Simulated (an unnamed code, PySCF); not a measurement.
The unnamed-code input:
Unnamed-code input:
```yaml
crystal:
  periodic: [false, false, false]
  atoms:
    - {symbol: C, position_ang: [-1.21496857, 1.15570888, -1.63644689]}
    - {symbol: C, position_ang: [-0.71599883, -0.14097393, -1.06652327]}
    - {symbol: C, position_ang: [0.65826560, -0.57857170, -1.50768188]}
    - {symbol: C, position_ang: [-1.75450443, -1.22049247, -0.96014708]}
    - {symbol: Te, position_ang: [0.48207736, 0.13130616, 0.84593827]}
    - {symbol: H, position_ang: [-2.08176034, 1.52024011, -1.08859853]}
    - {symbol: H, position_ang: [-1.53424090, 0.98774796, -2.66612809]}
    - {symbol: H, position_ang: [-0.44707509, 1.92869636, -1.64115046]}
    - {symbol: H, position_ang: [1.46570108, -0.52179477, -0.66404152]}
    - {symbol: H, position_ang: [0.69586907, -1.63400017, -1.77949510]}
    - {symbol: H, position_ang: [1.08461536, 0.07810005, -2.26678253]}
    - {symbol: H, position_ang: [-2.62602512, -0.87678817, -0.40637109]}
    - {symbol: H, position_ang: [-1.36699880, -2.12279332, -0.48804040]}
    - {symbol: H, position_ang: [-2.09487037, -1.48135303, -1.96338776]}
basis:
  gaussian:
    orbitals: STO-3G
hamiltonian:
  xc: blyp
total_charge: 1
accuracy: high
```

Q: Write the same job for PySCF.

A: Several could match; the one computed here: 
```python
from pyscf import gto, scf, dft

mol = gto.M(
    atom='''
C    -1.214969    1.155709   -1.636447
C    -0.715999   -0.140974   -1.066523
C     0.658266   -0.578572   -1.507682
C    -1.754504   -1.220492   -0.960147
Te    0.482077    0.131306    0.845938
H    -2.081760    1.520240   -1.088599
H    -1.534241    0.987748   -2.666128
H    -0.447075    1.928696   -1.641150
H     1.465701   -0.521795   -0.664042
H     0.695869   -1.634000   -1.779495
H     1.084615    0.078100   -2.266783
H    -2.626025   -0.876788   -0.406371
H    -1.366999   -2.122793   -0.488040
H    -2.094870   -1.481353   -1.963388
''',
    basis='sto-3g',
    charge=1,
    spin=0,
    verbose=3,
)

mf = dft.RKS(mol)
mf.xc = 'blyp'
mf.grids.atom_grid = (99, 590)
mf.grids.prune = None
mf.kernel()
```

Both were run: the unnamed code gave -6704.650897 Eh and PySCF -6704.650897 Eh, 0.000 mEh apart.
